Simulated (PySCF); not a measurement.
Someone meant to run PySCF with M062X/6-31G, TDA on CH2BNO3 (SMILES O=C=NB(O)O), singlet, geometry from GFN2-xTB.

PySCF was given this input:
```python
from pyscf import gto, scf, dft, tdscf

mol = gto.Mole()
mol.atom = '''
    B     0.882202    0.460707    0.145850
    N    -0.263673   -0.423722    0.100893
    C    -1.358312   -0.781558   -0.188083
    O    -2.406267   -1.208975   -0.421877
    O     0.870916    1.657422   -0.463509
    H     0.075431    1.905672   -0.930273
    O     1.981084    0.079710    0.809865
    H     1.943276   -0.779061    1.227445
'''
mol.basis = 'sto-3g'
mol.charge = 0
mol.spin = 0
mol.verbose = 4
mol.build()

mf = dft.RKS(mol)
mf.xc = 'm062x'
mf.kernel()
td = mf.TDA()
td.nstates = 5
td.kernel()
td.analyze()
```

The log (banner, timings and long lists left out):

```
PySCF version 2.14.0

[INPUT] verbose = 4
[INPUT] num. atoms = 8
[INPUT] num. electrons = 44
[INPUT] charge = 0
[INPUT] spin (= nelec alpha-beta = 2S) = 0
[INPUT] symmetry False subgroup None
[INPUT] Mole.unit = angstrom
[INPUT] Symbol           X                Y                Z      unit          X                Y                Z       unit  Magmom
[...]
nuclear repulsion = 199.467226376959
number of shells = 20
number of NR pGTOs = 96
number of NR cGTOs = 32
basis = sto-3g
ecp = {}

******** <class 'pyscf.dft.rks.RKS'> ********
method = RKS
initial guess = minao
damping factor = 0
level_shift factor = 0
DIIS = <class 'pyscf.scf.diis.CDIIS'>
diis_start_cycle = 1
diis_space = 8
diis_damp = 0
SCF conv_tol = 1e-09
SCF conv_tol_grad = None
SCF max_cycles = 50
direct_scf = True
direct_scf_tol = 1e-13
XC library pyscf.dft.libxc version 7.1.2
    S. Lehtola, C. Steigemann, M. J. T. Oliveira, and M. A. L. Marques,  SoftwareX 7, 1–5 (2018)
XC functionals = m062x
    Y. Zhao and D. G. Truhlar,  Theor. Chem. Acc. 120, 215 (2008)
    Y. Zhao and D. G. Truhlar,  Theor. Chem. Acc. 120, 215 (2008)
radial grids:
    Treutler-Ahlrichs [JCP 102, 346 (1995); DOI:10.1063/1.469408] (M4) radial grids

becke partition: Becke, JCP 88, 2547 (1988); DOI:10.1063/1.454033
pruning grids: <function nwchem_prune>
grids dens level: 3
symmetrized grids: False
atomic radii adjust function: <function treutler_atomic_radii_adjust>
small_rho_cutoff = 0
Set gradient conv threshold to 3.16228e-05
Initial guess from minao.
tot grids = 103928
init E= -341.541970529782
[...]
cycle= 1 E= -339.785022549705  delta_E= 1.76  |g|= 0.888  |ddm|= 4.19
[...]
cycle= 2 E= -339.78436700444  delta_E= 0.000656  |g|= 0.995  |ddm|=    2
[...]
cycle= 3 E= -340.005890836207  delta_E= -0.222  |g|= 0.305  |ddm|= 1.17
[...]
cycle= 4 E= -340.031209434163  delta_E= -0.0253  |g|= 0.0567  |ddm|= 0.396
[...]
cycle= 5 E= -340.032044926591  delta_E= -0.000835  |g|= 0.0149  |ddm|= 0.07
[...]
cycle= 6 E= -340.032107130154  delta_E= -6.22e-05  |g|= 0.00179  |ddm|= 0.0187
[...]
cycle= 7 E= -340.032108252613  delta_E= -1.12e-06  |g|= 0.000181  |ddm|= 0.00291
[...]
cycle= 8 E= -340.032108272095  delta_E= -1.95e-08  |g|= 8.06e-05  |ddm|= 0.000532
[...]
cycle= 9 E= -340.032108274874  delta_E= -2.78e-09  |g|= 2.01e-05  |ddm|= 0.000148
[...]
cycle= 10 E= -340.032108275094  delta_E= -2.2e-10  |g|= 7.89e-06  |ddm|= 4.45e-05
[...]
Extra cycle  E= -340.032108275137  delta_E= -4.23e-11  |g|= 5.67e-06  |ddm|= 2.35e-05
converged SCF energy = -340.032108275137

******** <class 'pyscf.tdscf.rks.TDA'> for <class 'pyscf.dft.rks.RKS'> ********
nstates = 5 singlet
deg_eia_thresh = 1.000e-03
wfnsym = None
conv_tol = 1e-05
eigh lindep = 1e-12
eigh level_shift = 0
eigh max_cycle = 100

Excitation energies (eV)
[6.5941964  7.40348962 7.48868068 9.13708147 9.93069281]

** Singlet excitation energies and oscillator strengths **
Excited State   1:      6.59420 eV    188.02 nm  f=0.0002
      21 -> 24        0.24403
      22 -> 23       -0.63740
      22 -> 25       -0.15762
Excited State   2:      7.40349 eV    167.47 nm  f=0.0338
      21 -> 23        0.52351
      21 -> 25        0.13031
      22 -> 24       -0.44590
Excited State   3:      7.48868 eV    165.56 nm  f=0.0004
      21 -> 24       -0.65246
      22 -> 23       -0.25253
Excited State   4:      9.13708 eV    135.69 nm  f=0.0073
      19 -> 23       -0.68104
      19 -> 25        0.17855
Excited State   5:      9.93069 eV    124.85 nm  f=0.2047
      19 -> 24       -0.17048
      20 -> 23       -0.66358

** Transition electric dipole moments (AU) **
state          X           Y           Z        Dip. S.      Osc.
  1         0.0119     -0.0139     -0.0276      0.0011      0.0002
  2        -0.3504     -0.2505     -0.0235      0.1861      0.0338
  3         0.0143     -0.0204     -0.0379      0.0021      0.0004
  4         0.0650     -0.0761     -0.1503      0.0326      0.0073
  5         0.5135     -0.5665      0.5066      0.8413      0.2047

** Transition velocity dipole moments (imaginary part, AU) **
state          X           Y           Z        Dip. S.      Osc.
  1         0.0112     -0.0131     -0.0260      0.0010      0.0027
  2         0.0019      0.0076     -0.0031      0.0001      0.0002
  3        -0.0057      0.0068      0.0134      0.0003      0.0006
  4         0.0367     -0.0431     -0.0855      0.0105      0.0209
  5         0.0284     -0.0301      0.0275      0.0025      0.0045

** Transition magnetic dipole moments (imaginary part, AU) **
state          X           Y           Z
  1         0.2867      0.0168      0.1145
  2         0.0062     -0.0085     -0.0165
  3         0.1236      0.0595      0.0228
  4         0.4495     -0.7257      0.5595
  5        -0.1405      0.1641      0.3248
```

Problem. Diagnose this run.

Solution. A minimal basis was used for excited states. The run ends without an error and gives excitation energies of 6.59, 7.40, 7.49, 9.14, 9.93 eV, where the correct input gives 6.79, 7.41, 7.49, 9.33, 9.35 eV. Mend: 6-31G.
```diff
 '''
-mol.basis = 'sto-3g'
+mol.basis = '6-31g'
 mol.charge = 0
```
